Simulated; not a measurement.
diboron tetrachloride (B2Cl4), singlet, at a GFN2-xTB geometry. Base run: PBE0/3-21G.

The program was given this input:
Input:
```yaml
crystal:
  periodic: [false, false, false]
  atoms:
    - {symbol: Cl, position_ang: [-1.72231116, -1.20807352, 0.89204460]}
    - {symbol: B, position_ang: [-0.84531679, -0.07852237, -0.06467927]}
    - {symbol: Cl, position_ang: [-1.75980786, 0.88461581, -1.15847834]}
    - {symbol: B, position_ang: [0.84531679, 0.07852237, 0.06467927]}
    - {symbol: Cl, position_ang: [1.91510219, -0.85476349, -0.90736095]}
    - {symbol: Cl, position_ang: [1.56701683, 1.17822120, 1.17379469]}
basis:
  gaussian:
    orbitals: 3-21G.json
hamiltonian:
  xc: pbe0
```
The basis file holds 3-21G in the JSON format of the Basis Set Exchange.

Each row names what was changed in the base input (with any setting that the change needs).

| change | ΔE vs base (eV) | <S^2> |
|---|---|---|
| base | 0.00 | 0.000 |
| charge = 2; multiplicity = 1 | 28.02 | 0.000 |
| charge = 0; multiplicity = 5 | 9.68 | 6.005 |
| charge = 0; multiplicity = 3; reference = restricted open-shell | 4.56 | 2.000 |
| reference = unrestricted | 0.00 | 0.000 |
| charge = 1; multiplicity = 2 | ? | ? |
| charge = 1; multiplicity = 4 | 15.83 | 3.757 |
| charge = 0; multiplicity = 3 | ? | ? |
| charge = -1; multiplicity = 2 | ? | ? |
| charge = 1; multiplicity = 4; reference = restricted open-shell | 15.89 | 3.750 |

Question: What belongs in the gaps?

Answer: 
- charge = 1; multiplicity = 2, ΔE vs base (eV): 10.91
- charge = 1; multiplicity = 2, <S^2>: 0.753
- charge = 0; multiplicity = 3, ΔE vs base (eV): 4.53
- charge = 0; multiplicity = 3, <S^2>: 2.005
- charge = -1; multiplicity = 2, ΔE vs base (eV): -0.39
- charge = -1; multiplicity = 2, <S^2>: 0.754

All states are at the same geometry, so the differences are vertical. Another spin state of an ion may lie lower. Anions depend strongly on diffuse functions, and one that lies above the neutral species isn't bound at this level. A row whose <S^2> is well above S(S+1) is a mixture of spin states.
